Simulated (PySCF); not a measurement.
Ions at one geometry of [AcH2]+

PySCF 2.14.0, RKS PBE0, Ac Stuttgart RSC 1997 with ECP60, H def2-SVP; non-relativistic Hamiltonian with scalar-relativistic core potentials where named; density fitting; no spin-orbit coupling; singlets restricted, open shells unrestricted. The geometry is relaxed for charge +1, singlet, vacuum:

```xyz
3

Ac    0.0000    0.0000   -0.2354
H     1.6385    0.0000    1.0650
H    -1.6385    0.0000    1.0650
```

Energies count from the relaxed state; an electron taken off or put on is at rest in vacuum. Charges and spins are Mulliken's.

```tsv
state	energy (eV)	spin squared	charge on Ac1 (e)	spin on Ac1 (e)	dipole about the centre of mass (D)
charge +1, singlet, vacuum	0.00	0.00	1.17	0.00	4.86
charge +2, doublet, vacuum	14.16	0.77	1.78	0.21	1.50
```

Task: What does the state charge 0, doublet, vacuum give?

Result: energy (eV) -5.57, spin squared 0.75, charge on Ac1 (e) 0.32, spin on Ac1 (e) 0.98, dipole about the centre of mass (D) 3.81.

With an electron taken off (doublet) the charges change, summed by element, by Ac +0.61 e, H +0.39 e. The vertical ionisation energy is 14.16 eV, against −ε(HOMO) = 11.82 eV of the relaxed state. The level lies 2.3 eV too high, as is usual for semilocal functionals and global hybrids, which keep a self-interaction error.

With an electron put on (doublet) the charges change, summed by element, by Ac -0.85 e, H -0.15 e. The vertical electron affinity is 5.57 eV, against −ε(LUMO) = 7.14 eV of the relaxed state.

Open shells may have lower solutions than those found.

Time and hardware: 4 timed runs behind this (inputs of 3 atoms) took 1.3 to 14 s of wall time each, on 2 threads of Intel Xeon 6975P-C (Granite Rapids). The hosts were shared, so the times are rough.
